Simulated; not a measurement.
System: C5H6, charge 0, singlet. C5H6 (cyclopenta-1,3-diene, SMILES C1=CCC=C1).
B3LYP-D3(BJ)/def2-TZVP minimum from the program:
```xyz
11

C     -0.9587     0.7443    -0.1965
C      0.3189     1.1575    -0.1459
C      1.2075    -0.0245     0.1102
C      0.2403    -1.1689     0.1970
C     -1.0077    -0.7043     0.0170
H     -1.8248     1.3680    -0.3667
H      0.6778     2.1685    -0.2663
H      1.7887     0.0918     1.0330
H      1.9409    -0.1676    -0.6925
H      0.5305    -2.1930     0.3766
H     -1.9147    -1.2920     0.0253
```
Charge 0, spin multiplicity 1.

Atomisation energy term by term, kcal/mol (programs: the program). Radicals and triplets start from unrestricted determinants; spin-orbit coupling is neglected. Correlated methods leave the cores frozen. Rows without X2C or -DK are non-relativistic. CBS(X,Y): correlation extrapolated as X^-3, Hartree-Fock from the larger set. A bracket is a step between two methods taken in the basis named. 'core' is core correlation in cc-pwCVTZ, 'X2C' scalar relativity in cc-pVTZ-DK, both at CCSD(T). For partners of very few electrons the exact lower level stands in for a higher one. The restricted determinant of C5H6 (C1=CCC=C1, singlet) is unstable towards broken spin symmetry in at least one set run.

```
term                               basis  kcal/mol
------------------  --------------------  --------
Hartree-Fock                     cc-pVQZ    881.05
CCSD correlation    CBS(cc-pVTZ,cc-pVQZ)    274.66
(T)                 CBS(cc-pVTZ,cc-pVQZ)     21.66
CCSDT(Q) - CCSD(T)               cc-pVDZ      0.74
core correlation               cc-pwCVTZ      5.75
scalar relativity        X2C, cc-pVTZ-DK     -0.84
sum: De                                     1183.0
```
